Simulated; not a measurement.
The numbers below are computed, except where a source is named.
All-electron atom: Pa XXXVII in [Xe] 6s1 (not the ground configuration). Level of theory: scalar-relativistic Kohn-Sham, r2SCAN, spin-polarised, spherical densities, finite nucleus; open shells are filled with parallel spins first (spin-orbit coupling, left out, can overturn this in heavy ions); meta-GGA in the generalised Kohn-Sham scheme; Fermi nuclear charge, rms radius 5.6995 fm (a radial shooting solver on a logarithmic mesh with Libxc functionals).

Radial electron density D(r) = 4 pi r^2 rho(r):

| r (bohr) | D(r) (e/bohr) | spin D(r) |
|---|---|---|
| 0.0006317 | 11.18 | 0.00834 |
| 0.0008291 | 16.25 | 0.0120 |
| 0.00108 | 23.08 | 0.0169 |
| 0.001417 | 32.62 | 0.0235 |
| 0.00186 | 45.16 | 0.0318 |
| 0.002442 | 60.92 | 0.0415 |
| 0.003205 | 79.44 | 0.0514 |
| 0.004173 | 98.56 | 0.0591 |
| 0.005477 | 116.5 | 0.0615 |
| 0.00719 | 128.5 | 0.0540 |
| 0.009437 | 131.0 | 0.0350 |
| 0.01229 | 124.7 | 0.0113 |
| 0.01613 | 116.8 | 0.0000686 |
| 0.02117 | 121.0 | 0.0271 |
| 0.02779 | 145.0 | 0.0933 |
| 0.03648 | 173.8 | 0.138 |
| 0.0475 | 177.1 | 0.0836 |
| 0.06234 | 152.2 | -0.00180 |
| 0.08183 | 144.4 | 0.103 |
| 0.1074 | 167.4 | 0.263 |
| 0.1399 | 150.7 | 0.0773 |
| 0.1836 | 89.15 | 0.0999 |
| 0.241 | 79.04 | 0.467 |
| 0.3163 | 82.86 | 0.0157 |
| 0.4151 | 47.37 | 0.553 |
| 0.5406 | 29.79 | 0.511 |
| 0.7096 | 16.39 | 0.255 |
| 0.9314 | 4.774 | 1.88 |
| 1.222 | 0.9123 | 0.797 |
| 1.592 | 0.05599 | 0.0551 |
| 2.089 | 0.0004424 | 0.000442 |

D(r) has 4 maxima, at r = 0.00878, 0.0428, 0.115, 0.285 bohr, and minima at 0.0175, 0.0755, 0.217 bohr, inside which lie 1.84, 10.88, 28.94 electrons.

The calculation behind this took 0.22 s of wall time on one thread (processor not recorded).
